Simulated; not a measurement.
The same redistribution along the group C, Si, Ge.

Computed with an electronic-structure code on PBE0-D4/def2-TZVP structures; ΔE is electronic, products minus reactants. CCSD(T)/CBS adds triple-zeta CCSD(T) − MP2 to the extrapolated MP2 energy (def2 sets, frozen cores). This one scheme is used for every species. DFT in def2-TZVPP. For Ge, V outer-core shells are correlated without core-valence functions, which leaves a few kJ/mol of doubt a bond. Scalar relativity is left out up to krypton. Each species was taken in one conformer, which may not be the lowest.

```csv
reaction,MP2/CBS(def2) (kJ/mol),CCSD(T)/def2-SVP (kJ/mol),ωB97X-V (kJ/mol),CCSD(T)/CBS(def2) (kJ/mol)
`FC(F)Cl` + `[O]=[V]([OH])([F])[Cl]` → trifluoromethane + `[O]=[V]([OH])([Cl])[Cl]`,-55,-45,-23,-33
`F[SiH](F)Cl` + `[O]=[V]([OH])([F])[Cl]` → `F[SiH](F)F` + `[O]=[V]([OH])([Cl])[Cl]`,-82,-39,-38,-58
`[F][GeH]([F])[Cl]` + `[O]=[V]([OH])([F])[Cl]` → `[F][GeH]([F])[F]` + `[O]=[V]([OH])([Cl])[Cl]`,-21,9,18,4
```

Largest T1 diagnostic: 0.032, for `[O]=[V]([OH])([Cl])[Cl]`, so its coupled-cluster energy is less sure.

Wall times of runs on species here (5 to 6 atoms): CCSD(T)/def2-SVP single point (8 runs), 0.5 to 8 s each; PBE0-D4/def2-TZVP vibrational analysis (8 runs), 11 s to 1.9 min each. They ran on 2 to 4 threads of various AMD EPYC and Arm Neoverse processors (where recorded). Some hosts were shared, and the program was a development build.
